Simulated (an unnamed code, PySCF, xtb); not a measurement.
Breaking the Zn1–H2 bond in FHZn (SMILES [F][ZnH]) (multiplicity 1 held, fragments rigid). Energies count from the point at 1.505 Å.
Geometry at that point (charge 0, multiplicity 1):
```xyz
3

Zn     0.000     0.000    -0.358
H      0.000     0.000    -1.864
F      0.000     0.000     1.401
```

R- and RO- levels are restricted; in cc, def2 and unpolarised 6-31G sets they are followed outwards from rest. U- levels take the lowest unrestricted solution at each point, which mixes spins at long bonds. Curves can end on different states.

Correlated levels freeze the cores. Rows in LANL2DZ carry no dispersion term and start afresh at each structure. LANL2DZ brings its own core potentials from Na on.

Codes used: the unnamed code with Gaussian orbitals; PySCF for LANL2DZ rows; xtb for the GFN methods.  The GFN methods have no spin term and hold the electronic entropy of 300 K.

Q: One of these levels gives 331.7 kJ/mol for the energy at R = 4.817 Å. Name it.
A) U-MP2/def2-TZVPP
B) GFN2-xTB
C) R-CCSD(T)/def2-TZVPP
D) R-B3LYP/LANL2DZ

A: A, U-MP2/def2-TZVPP. The others give 367.6 (GFN2-xTB), 449.7 (R-B3LYP/LANL2DZ), 305.6 (R-CCSD(T)/def2-TZVPP). At so long a bond restricted CCSD(T) breaks down, here falling below U-CCSD(T) in the same basis, so its value shows a failure of the method and is not the bond's true energy.

Doubts at one or more of the structures used: a restricted determinant that unrestricted orbitals would lower (R-B3LYP/LANL2DZ, R-CCSD(T)/def2-TZVPP); a spin-contaminated determinant (U-MP2/def2-TZVPP); other coupled-cluster roots lie near (R-CCSD(T)/def2-TZVPP); T1 above 0.05 (R-CCSD(T)/def2-TZVPP).
